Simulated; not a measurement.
Reaction (redistribution): `C[SiH2]BO[SiH3]` + `O=CO[SiH2]F` → `O=CBO[SiH3]` + `C[SiH2]O[SiH2]F`

Computed with an electronic-structure code on PBE0-D4/def2-TZVP structures; ΔE is electronic, products minus reactants. CCSD(T)/CBS is the MP2 limit (def2-TZVPP, def2-QZVPP) plus CCSD(T) − MP2 in def2-TZVPP, frozen cores. Functionals use def2-TZVPP. B3LYP here is the variant with VWN-RPA as its local correlation; programs differ in this. One conformer a species, not always the lowest.

| species | B3LYP energy (Eh) |
| --- | --- |
| `C[SiH2]BO[SiH3]` | -722.77905 |
| `O=CO[SiH2]F` | -579.96551 |
| `O=CBO[SiH3]` | -506.08345 |
| `C[SiH2]O[SiH2]F` | -796.70493 |

Work out ΔE.

ΔE = (-506.08345) + (-796.70493) − (-722.77905) − (-579.96551) = -0.04382 Eh = -27.5 kcal/mol. CCSD(T)/CBS gives -30.4 kcal/mol.

Largest T1 diagnostic among the species: 0.015.

In def2-TZVPP, CCSD(T) changes the Hartree–Fock value by +2.4 kcal/mol (the triples alone add +0.8 kcal/mol) and MP2 changes it by +1.0 kcal/mol. From PBE to PBE0 (25 % exact exchange), in def2-TZVPP and without D4, ΔE moves by −2.3 kcal/mol. The D4 term adds −1.0 kcal/mol with B3LYP and −0.6 kcal/mol with PBE0; it sums over pairs of atoms, weighted by their polarisabilities, and B3LYP, whose exchange is more repulsive, gets the larger term.

Wall times of runs on species here (8 to 14 atoms): PBE0-D4/def2-TZVPP single point (4 runs), 1.8 to 6 s each; CCSD(T)/def2-TZVPP single point (4 runs), 96 s to 6.1 min each. They ran on 2 to 4 threads of various AMD EPYC and Arm Neoverse processors (where recorded). Some hosts were shared with other jobs. The program was a development build.
